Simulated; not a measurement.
`[CH3][Ga]([CH3])[F]` + `BC` → `B[CH2][Ga]([CH3])[F]` + CH₄  (formal exchange of groups at a Ga–C bond)

Isolated molecules relaxed with PBE0-D4/def2-TZVP; ΔE leaves out vibrations. CCSD(T)/CBS adds triple-zeta CCSD(T) − MP2 to the extrapolated MP2 energy (def2 sets, frozen cores). This one scheme is used for every species. DFT in def2-TZVPP. B3LYP here is the variant with VWN-RPA as its local correlation; programs differ in this. For Ga outer-core shells are correlated without core-valence functions, which leaves a few kJ/mol of doubt a bond. Scalar relativity is left out up to krypton. Each species was taken in one conformer, which may not be the lowest.

`[CH3][Ga]([CH3])[F]`:

Z-matrix (Å, degrees):
```
C
Ga 1 1.954
H 1 1.092 2 110.9
H 1 1.093 2 110.3 3 118.9
H 1 1.090 2 110.2 3 -121.0
C 2 1.954 1 133.8 3 -53.1
F 2 1.774 1 113.1 3 127.2
H 6 1.092 2 110.9 1 53.9
H 6 1.090 2 110.2 1 174.9
H 6 1.093 2 110.4 1 -65.0
```

`BC`:

```xyz
7

B    -0.095    0.274   -0.830
C     0.038   -0.142    0.656
H    -1.053   -0.045   -1.476
H     0.787    0.868   -1.384
H    -0.906   -0.312    1.177
H     0.532   -1.129    0.600
H     0.698    0.486    1.257
```

`B[CH2][Ga]([CH3])[F]`:

Cartesian coordinates in Å:
```
B -1.924 -0.698 -0.220
C -1.237 0.530 -0.784
Ga 0.391 0.619 0.363
C 2.091 -0.332 0.335
F 0.250 1.888 1.581
H -2.699 -0.604 0.689
H -1.629 -1.794 -0.612
H -1.702 1.502 -0.612
H -0.805 0.434 -1.785
H 2.917 0.380 0.384
H 2.153 -0.975 1.216
H 2.195 -0.950 -0.556
```

CH₄:

Cartesian coordinates in Å:
```
C 0.000 0.000 0.000
H 0.503 0.113 -0.960
H 0.676 0.295 0.802
H -0.293 -1.041 0.137
H -0.887 0.633 0.021
```

| level | ΔE (kJ/mol) | difference from CCSD(T)/CBS |
| --- | --- | --- |
| PBE-D4 | -41.2 | -2.4 |
| r2SCAN-D4 | -40.2 | -1.4 |
| PBE0-D4 | -39.0 | -0.2 |
| B3LYP-D4 | -38.4 | 0.4 |
| ωB97X-V | -33.9 | 4.9 |
| ωB97M-V | -36.1 | 2.7 |
| B2PLYP | -36.6 | 2.2 |
| PBE | -38.4 | 0.4 |
| r2SCAN | -39.4 | -0.6 |
| PBE0 | -36.4 | 2.4 |
| B3LYP | -33.9 | 4.9 |
| HF/def2-TZVPP | -26.7 | 12.1 |
| MP2/def2-TZVPP | -42.0 | -3.2 |
| SCS-MP2/def2-TZVPP | -38.8 | 0.0 |
| CCSD/def2-TZVPP | -36.7 | 2.1 |
| CCSD(T)/def2-TZVPP | -39.8 | -1.0 |
| HF/def2-QZVPP | -26.4 | 12.4 |
| MP2/def2-QZVPP | -41.2 | -2.4 |
| SCS-MP2/def2-QZVPP | -38.0 | 0.8 |
| HF/CBS(def2) | -26.3 | 12.5 |
| MP2/CBS(def2) | -40.9 | -2.1 |
| CCSD/CBS(def2) | -35.7 | 3.1 |
| CCSD(T)/CBS | -38.8 | 0 |

Largest T1 diagnostic among the species: 0.013.

The D4 term adds −4.5 kJ/mol with B3LYP and −2.6 kJ/mol with PBE0; it sums over pairs of atoms, weighted by their polarisabilities, and B3LYP, whose exchange is more repulsive, gets the larger term. In def2-TZVPP, CCSD(T) changes the Hartree–Fock value by −13.0 kJ/mol (the triples alone add −3.0 kJ/mol) and MP2 changes it by −15.2 kJ/mol.

CCSD(T)/CBS has its own doubt, a few kJ/mol and more with outer-core shells, so smaller differences from it don't rank the levels.

Wall times of runs on species here (5 to 12 atoms): PBE-D4/def2-TZVPP single point (4 runs), 0.3 to 2.6 s each on 2 to 4 threads; r2SCAN-D4/def2-TZVPP single point (4 runs), 0.6 to 4.9 s each on 2 to 4 threads; B97M-V/def2-TZVPP single point (3 runs), 1 to 3.2 s each on 2 to 4 threads; CCSD(T)/def2-QZVPP single point (2 runs), 4.8 to 6.5 s each on 2 threads, plus one NVIDIA H100 GPU for one of the runs; MP2/def2-QZVPP single point (2 runs), 11 to 25 s each on 4 threads; PBE0-D4/def2-TZVP vibrational analysis (3 runs), 1.7 to 67 s each on 2 to 4 threads. The processor was Arm Neoverse V2 (where recorded). Some hosts and some GPUs were shared, so the times are rough. The program was a development build.
